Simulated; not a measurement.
Reactions of B$_{2}$H$_{5}$NSi, SMILES `BN1B[SiH2]1`.

Computed with an electronic-structure code on PBE0-D4/def2-TZVP structures; ΔE is electronic, products minus reactants. CCSD(T)/CBS adds triple-zeta CCSD(T) − MP2 to the extrapolated MP2 energy (def2 sets, frozen cores). This one scheme is used for every species. DFT in def2-TZVPP. Each species was taken in one conformer, which may not be the lowest.

```tsv
reaction	CCSD/CBS(def2) (kJ/mol)	HF/CBS(def2) (kJ/mol)	MP2/CBS(def2) (kJ/mol)	r2SCAN-D4 (kJ/mol)	CCSD(T)/CBS(def2) (kJ/mol)
`BN1B[SiH2]1` + `[CH3][AlH][BH]O` → `[BH2][AlH][BH]O` + `CN1B[SiH2]1`	173	178	185	170	174
`BN1B[SiH2]1` + `C[SiH2]C#N` → `B[SiH2]C#N` + `CN1B[SiH2]1`	177	186	186	176	177
`BN1B[SiH2]1` + `COCO` → `BOCO` + `CN1B[SiH2]1`	-72	-61	-77	-75	-75
`BN1B[SiH2]1` + `C=C([SiH3])S` → `BSC(=C)[SiH3]` + `B1N[SiH2]1`	-15	8	-21	-24	-20
```

Largest T1 diagnostic: 0.014, for `[BH2][AlH][BH]O`.

Wall times of runs on species here: PBE0-D4/def2-TZVP vibrational analysis (9 runs), 46 s to 2.9 min each. They ran on 2 threads of various AMD EPYC, Arm Neoverse and Intel Xeon processors. Shared hosts; development build.
